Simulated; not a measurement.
Co13+, configuration [He] 2s2 2p5 3s2 3p3 (not the ground configuration). Calculated with a radial shooting solver on a logarithmic mesh with Libxc functionals: scalar-relativistic Kohn-Sham, PBE, spin-polarised, spherical densities, finite nucleus; open shells are filled with parallel spins first; Fermi nuclear charge, rms radius 3.7875 fm.

X-ray form factor f0, the Fourier transform of the density (f0(0) = 14):

sin(theta)/lambda (1/angstrom)  f0 (electrons)
0.05                                    13.948
0.1                                     13.792
0.15                                    13.541
0.2                                     13.203
0.25                                    12.791
0.3                                     12.322
0.4                                     11.273
0.5                                     10.181
0.6                                      9.145
0.8                                      7.459
1                                        6.320
1.25                                     5.375
1.5                                      4.626
2                                        3.300

Run time: the run behind this needed 0.09 s of wall time on one thread (processor not recorded).
